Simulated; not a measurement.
Question: Species: the dubnium ion Db3+. Configuration: [Rn] 5f14 6d2. All-electron calculation, scalar-relativistic Kohn-Sham, AM05, spin-polarised, spherical densities, finite nucleus; open shells are filled with parallel spins first (spin-orbit coupling, left out, can overturn this in heavy ions); Fermi nuclear charge, rms radius 5.96 fm (estimated from 0.836 A^(1/3) + 0.57 fm). Program: a radial shooting solver on a logarithmic mesh with Libxc functionals. Some entries of the table are withheld. Estimate them.

orbital,occ.,eigenvalue (hartree),<1/r> (bohr^-1)
1s down,1,-5936.765,159.6
1s up,1,-5936.764,159.6
2s up,1,-1172.546,37.70
2s down,1,-1172.545,37.70
2p up,3,-919.6002,28.71
2p down,3,-919.5988,28.71
3s up,1,-308.9195,13.65
3s down,1,-308.9190,13.65
3p up,3,-240.6911,11.19
3p down,3,-240.6906,11.19
3d up,5,-193.3214,10.19
3d down,5,-193.3204,10.19
4s up,1,-85.39831,5.989
4s down,1,-85.39711,5.989
4p up,3,-63.24486,5.036
4p down,3,-63.24370,5.036
4d up,5,-45.20113,4.530
4d down,5,-45.19977,4.530
4f up,7,-27.54283,4.186
4f down,7,-27.54159,4.186
5s up,1,-21.23954,2.808
5s down,1,-21.23688,2.808
5p up,3,-14.00018,2.348
5p down,3,-13.99799,2.348
5d up,5,-7.65405,1.984
5d down,5,-7.65183,1.984
6s up,1,-4.09087,1.208
6s down,1,-4.07390,1.212
6p up,3,-2.36325,0.9253
6p down,3,-2.32652,0.9336
5f up,7,-1.86532,1.465
5f down,7,-1.85613,1.472
6d up,2,-1.03038,(1)
6d down,0,-0.97164,(2)

Answer: 
(1) 6d up <1/r> (bohr^-1): 0.6137
(2) 6d down <1/r> (bohr^-1): 0.6149

Timing: the calculation behind this took 0.36 s of wall time on one thread (processor not recorded).
